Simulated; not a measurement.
All-electron atom: La4+ in [Kr] 4d9.5 5s2 5p5 6p0.5 (fractional occupations, a model configuration).

All-electron calculation, scalar-relativistic Kohn-Sham, Wu-Cohen GGA, spin-polarised, spherical densities, point nucleus; open shells are filled with parallel spins first (spin-orbit coupling, left out, can overturn this in heavy ions). Program: a radial shooting solver on a logarithmic mesh with Libxc functionals.

Energy parts (eV):
| part | energy |
|---|---|
| total | -230944.12 |
| kinetic | 244303.86 |
| electron-nucleus | -556543.36 |
| Hartree | 86754.88 |
| exchange-correlation | -5459.50 |

Orbitals (lengths in bohr, moments of r in powers of bohr; r(max) is where P^2 peaks):
orbital,occ.,eigenvalue (eV),r(max),<r^2>
1s up,1,-38796.47,0.01608,0.0008539
1s down,1,-38796.38,0.01608,0.0008539
2s up,1,-6216.867,0.09095,0.01362
2s down,1,-6216.598,0.09095,0.01362
2p up,3,-5577.776,0.07312,0.01084
2p down,3,-5577.529,0.07312,0.01084
3s up,1,-1366.999,0.2604,0.09294
3s down,1,-1366.811,0.2604,0.09293
3p up,3,-1162.925,0.2548,0.09296
3p down,3,-1162.716,0.2548,0.09294
3d up,5,-869.5594,0.2100,0.07967
3d down,5,-869.2900,0.2100,0.07966
4s up,1,-312.5790,0.6073,0.4796
4s down,1,-311.8012,0.6073,0.4796
4p up,3,-245.9308,0.6339,0.5409
4p down,3,-245.1535,0.6339,0.5407
4d up,5,-149.3708,0.6685,0.6685
4d down,4.5,-148.5814,0.6686,0.6678
5s up,1,-79.2112,1.376,2.476
5s down,1,-78.1339,1.375,2.476
5p up,3,-61.1000,1.525,3.119
5p down,2,-60.0121,1.525,3.123
6p up,0.5,-25.0463,3.407,13.97

The highest occupied level is 6p up at -25.046 eV. Summed over all electrons, <r^2> = 39.73 bohr^2, which gives a Langevin (diamagnetic) susceptibility term of -31.5 x 10^-6 cm^3/mol. Spin moment in Bohr magnetons: 2.

Timing: the calculation behind this took 0.32 s (wall time) on one thread of Arm Neoverse N1. The host was shared with other jobs, which can slow a run.
